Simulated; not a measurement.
Ligand exchange: C4H9Br + SiH2(NH2)(SiH3) → C4H11N + SiH2(SiH3)Br

Gas-phase species: C4H9Br (2-bromo-2-methylpropane) `CC(C)(C)Br`, singlet; SiH2(NH2)(SiH3), singlet; C4H11N (tert-butylamine) `CC(C)(C)N`, singlet; SiH2(SiH3)Br, singlet. The partners trade Br for NH2: C–Br and Si–NH2 bonds give way to C–NH2 and Si–Br.

Shapes, held fixed at every level: PBE0-D4/def2-TZVP. Flexible molecules stand in one conformer, not always the lowest. Programs: an electronic-structure code. Electronic energies: no zero-point or thermal term.

```json
{"level": "SPW92/def2-TZVPP", "kind": "LDA", "ΔE (kJ/mol)": "-30.6", "less CCSD(T)/def2-TZVPP": "-4.3"}
{"level": "PBE-D4/def2-TZVPP", "kind": "GGA", "ΔE (kJ/mol)": "-29.4", "less CCSD(T)/def2-TZVPP": "-3.1"}
{"level": "r2SCAN-D4/def2-TZVPP", "kind": "meta-GGA", "ΔE (kJ/mol)": "-28.6", "less CCSD(T)/def2-TZVPP": "-2.3"}
{"level": "B3LYP-D4/def2-TZVPP", "kind": "global hybrid", "ΔE (kJ/mol)": "-25.2", "less CCSD(T)/def2-TZVPP": "+1.1"}
{"level": "r2SCAN0-D4/def2-TZVPP", "kind": "global hybrid", "ΔE (kJ/mol)": "-31.8", "less CCSD(T)/def2-TZVPP": "-5.5"}
{"level": "MP2/def2-SVP", "kind": "perturbation theory", "ΔE (kJ/mol)": "-42.6", "less CCSD(T)/def2-TZVPP": "-16.3"}
{"level": "CCSD/def2-SVP", "kind": "coupled cluster or CI", "ΔE (kJ/mol)": "-47.4", "less CCSD(T)/def2-TZVPP": "-21.1"}
{"level": "CCSD(T)/def2-TZVPP", "kind": "coupled cluster or CI", "ΔE (kJ/mol)": "-26.3", "less CCSD(T)/def2-TZVPP": "0.0"}
```

The highest level, CCSD(T)/def2-TZVPP, gives ΔE = -26.3 kJ/mol; the levels span -47.4 to -25.2. The column of differences is taken from that level and isn't an error. No measured value is set beside it here. Relativity is left out for Br. Outer-core shells of Br are correlated, in sets that cover them unevenly.

Timing: 31 timed runs behind this (inputs of 8 to 16 atoms) needed 1.7 s to 10 min of wall time each (median 6.5 s), on 2 to 4 threads of AMD EPYC 7R13 (where recorded), plus one NVIDIA H100 GPU for 9 of the runs. Some hosts and some GPUs were shared with other jobs. The program was a development build.
